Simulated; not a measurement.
Species: C₄H₁₁NSi (charge 0, singlet). 
Coordinates optimised at B3LYP-D3(BJ)/def2-TZVP:
SMILES: N(C)(CC=C)[SiH3]
```xyz
17

C      2.9907     0.4492    -0.0454
C      1.7858     0.4546    -0.5984
C      0.7207    -0.5713    -0.3350
N     -0.5072     0.0260     0.1792
C     -0.3889     0.5717     1.5219
Si    -2.0444    -0.4195    -0.4553
H      3.7277     1.2084    -0.2740
H      3.2854    -0.3241     0.6557
H      1.5051     1.2469    -1.2869
H      0.4866    -1.0848    -1.2725
H      1.1110    -1.3329     0.3558
H      0.4115     1.3144     1.5699
H     -0.1685    -0.2044     2.2686
H     -1.3188     1.0631     1.8103
H     -2.5980    -1.7002     0.0740
H     -3.0139     0.6488    -0.1172
H     -1.9063    -0.5695    -1.9227
```
Charge 0, spin multiplicity 1.

Dipole moments at this geometry, in debye (magnitudes).

```csv
level,program,dipole (D)
BLYP/def2-TZVPD,unnamed code,0.84
PBE0/def2-TZVPD,unnamed code,(withheld)
r2SCAN0/def2-TZVPD,unnamed code,0.87
HSE06/def2-TZVPD,unnamed code,0.86
CCSD(T)/aug-cc-pV(D+d)Z,unnamed code,(withheld)
```

Task: What belongs in the gaps?

Result: 
- PBE0/def2-TZVPD, dipole (D): 0.86
- CCSD(T)/aug-cc-pV(D+d)Z, dipole (D): 0.93
